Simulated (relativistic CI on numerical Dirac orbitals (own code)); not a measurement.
Calculated at this level of theory: Dirac-Coulomb-Breit CI, KLI orbitals optimised for each configuration, model QED, unscaled Slater integrals (own radial code, finite nucleus).

Configuration list (outside the closed core [Kr] 4d10 4f14): 5s²5p⁶5d¹⁰, 5s²5p⁶5d⁹5f, 5s²5p⁶5d⁹6s, 5s²5p⁶5d⁹5g, 5s²5p⁵5d¹⁰5f, 5s²5p⁶5d⁹6p, 5s²5p⁵5d¹⁰5g, 5s5p⁶5d¹⁰5f, 5s²5p⁶5d⁹6d, 5s²5p⁵5d¹⁰6s, 5s²5p⁶5d⁹7s, 5s²5p⁶5d⁹6f, 5s5p⁶5d¹⁰5g, 5s²5p⁵5d¹⁰6p, 5s²5p⁶5d⁹7p, 5s²5p⁶5d⁹6g, 5s²5p⁶5d⁹7d, 5p⁶5d¹⁰5f², 5p⁶5d⁹5f³, 5p⁶5d⁹5f²6s, 5p⁶5d⁹5f²5g, 5p⁵5d¹⁰5f³, 5p⁶5d⁹5f²6p, 5p⁵5d¹⁰5f²5g. Double excitations out of closed p, d and f shells are left out; levels of such configurations are missing from the list, as are those of other unlisted configurations, and high levels can miss mixing partners. These lack a partner that the ground configuration has and come out too high: 5s²5p⁶5d⁹6d, 5s²5p⁵5d¹⁰6s, 5s²5p⁶5d⁹7s, 5s²5p⁶5d⁹6f, 5s²5p⁵5d¹⁰6p.

At this charge energies of transitions that change n are usually good to better than 1 %, and those within a shell (Δn = 0) to a few per cent.

Outline of the computed level scheme of Hs XXXI. Lowest level of each configuration: 5s²5p⁶5d¹⁰ ¹S0 at 0.000 eV; 5s²5p⁶5d⁹5f ³P°0 at 178.359 eV; 5s²5p⁶5d⁹6s ³D3 at 203.572 eV; 5s²5p⁶5d⁹6p ³P°2 at 250.344 eV; 5s²5p⁵5d¹⁰5f ³D1 at 362.934 eV; 5s²5p⁶5d⁹5g ³I7 at 381.932 eV.

Some strong electric-dipole decays among the lowest 45 levels: 5s²5p⁶5d⁹5f ¹P°1 → 5s²5p⁶5d¹⁰ ¹S0 (9.4e+12 s⁻¹); 5s²5p⁶5d⁹6p ³D°1 → 5s²5p⁶5d¹⁰ ¹S0 (2.6e+12 s⁻¹); 5s²5p⁶5d⁹6p ¹P°1 → 5s²5p⁶5d¹⁰ ¹S0 (2.0e+12 s⁻¹); 5s²5p⁶5d⁹5g ³I7 → 5s²5p⁶5d⁹5f ³H°6 (1.2e+12 s⁻¹); 5s²5p⁵5d¹⁰5f ³G4 → 5s²5p⁶5d⁹5f ³H°5 (7.2e+11 s⁻¹); 5s²5p⁵5d¹⁰5f ³G5 → 5s²5p⁶5d⁹5f ³H°6 (5.6e+11 s⁻¹); 5s²5p⁶5d⁹6p ³F°3 → 5s²5p⁶5d⁹6s ³D2 (3.7e+11 s⁻¹); 5s²5p⁶5d⁹6p ³F°4 → 5s²5p⁶5d⁹6s ³D3 (3.7e+11 s⁻¹).

LS names give the leading component of a level, which can be under half, so a name can repeat, a term be missing and a line seem to break the LS rules.

The calculation behind this needed 3.2 s on one thread of AMD EPYC 9R45 (Zen 5). The host was shared with other jobs.
